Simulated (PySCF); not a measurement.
Isomers of C5H11NO, one conformer each; single-point electronic energies without zero-point terms and without any empirical dispersion term.

Level: wB97X-D/pcSseg-2 in PySCF, non-relativistic, each on one gas-phase PBE0-D3(BJ)/def2-TZVP geometry that isn't relaxed in the solvent. The solvent is an IEF-PCM continuum (Bondi radii, 1.10 Å for H, scaled by 1.2). Only the electrostatic response of the medium enters.

| isomer | relative energy, gas (kJ/mol) | dipole (D) |
| --- | --- | --- |
| `CCCCC(=O)N` | 0.0 | 3.75 |
| `CCCNC(C)=O` | 15.1 | 3.80 |
| `CC(C)(C)NC=O` | 31.1 | 3.88 |
| `CN1CCOCC1` | 151.5 | 1.32 |

How do the relative energies look in chloroform (ε = 4.711)?

```
        isomer  relative energy, solvent (kJ/mol)  E(solvent) − E(gas) (kJ/mol)  dipole in solvent (D)
  `CCCCC(=O)N`                                0.0                         -28.3                   4.74
  `CCCNC(C)=O`                               18.5                         -24.9                   4.85
`CC(C)(C)NC=O`                               36.8                         -22.6                   4.89
   `CN1CCOCC1`                              166.6                         -13.1                   1.61
```

The order is unchanged. Conformers: `[CH3:1][CH2:2][CH2:3][CH2:4][C:5]([NH2:6])=[O:7]` with C1–C2–C3–C4 180°, C2–C3–C4–C5 180°, C3–C4–C5–N6 172°, C4–C5–N6–H -1° and 179°; `[CH3:1][CH2:2][CH2:3][NH:4][C:5]([CH3:6])=[O:7]` with C1–C2–C3–N4 64°, C2–C3–N4–C5 -109°, C3–N4–C5–C6 178°; `[CH3:1][C:2]([CH3:3])([CH3:4])[NH:5][CH:6]=[O:7]` with C2–N5–C6–O7 -1°; `[CH3:1][N:2]1[CH2:3][CH2:4][O:5][CH2:6][CH2:7]1` with C1–N2–C3–C4 179°, N2–C3–C4–O5 57°, C3–C4–O5–C6 -58°, C4–O5–C6–C7 58°. `CCCCC(=O)N` gains most from the continuum, while `CC(C)(C)NC=O` has the largest gas-phase dipole. The gains span 15.2 kJ/mol, the gas-phase energies 151.5 kJ/mol.

Cost: 8 timed runs behind this (wB97X-D/pcSseg-2 NMR shielding; inputs of 18 atoms) took 3.3 to 5.9 min of wall time each (median 4.8 min), on 2 threads of Intel Xeon at 2.5 GHz. The hosts were shared with other jobs.
